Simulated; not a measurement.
Results of a calculation; reference values are marked as such.
All-electron atom: Ni10+ in [Ne] 3s1.5 3p6 4p0.5 (fractional occupations, a model configuration). Code: a radial shooting solver on a logarithmic mesh with Libxc functionals. Model: scalar-relativistic Kohn-Sham, SCAN, spin-polarised, spherical densities, finite nucleus; open shells are filled with parallel spins first; meta-GGA in the generalised Kohn-Sham scheme; Fermi nuclear charge, rms radius 3.7757 fm.

Unscreened Slater integrals over Kohn-Sham orbitals (hartree). They are taken over the spin-up orbitals.

\begin{tabular}{lr}
integral & value \\ \hline
F0(4p,4p) & 0.60148 \\
F2(4p,4p) & 0.31968 \\
F0(4p,3p) & 0.75272 \\
F2(4p,3p) & 0.22295 \\
G0(4p,3p) & 0.058255 \\
G2(4p,3p) & 0.071433 \\
F0(4p,3s) & 0.75264 \\
G1(4p,3s) & 0.064467 \\
F0(4p,2p) & 0.85731 \\
F2(4p,2p) & 0.10079 \\
G0(4p,2p) & 0.036308 \\
G2(4p,2p) & 0.041104 \\
F0(3p,3p) & 1.3442 \\
F2(3p,3p) & 0.68344 \\
F0(3p,3s) & 1.3463 \\
G1(3p,3s) & 0.89379 \\
F0(3p,2p) & 1.7970 \\
F2(3p,2p) & 0.40262 \\
G0(3p,2p) & 0.16055 \\
G2(3p,2p) & 0.17081 \\
F0(3s,3s) & 1.3501 \\
F0(3s,2p) & 1.7781 \\
G1(3s,2p) & 0.16351 \\
F0(2p,2p) & 4.2582 \\
F2(2p,2p) & 2.0108 \\
\end{tabular}

Derived for the open shells (J is the average intra-shell exchange parameter used in DFT+U). 4p: J = F2/5 = 0.06394 hartree.

Timing: the calculation behind this took 0.11 s (wall time) on one thread (processor not recorded).
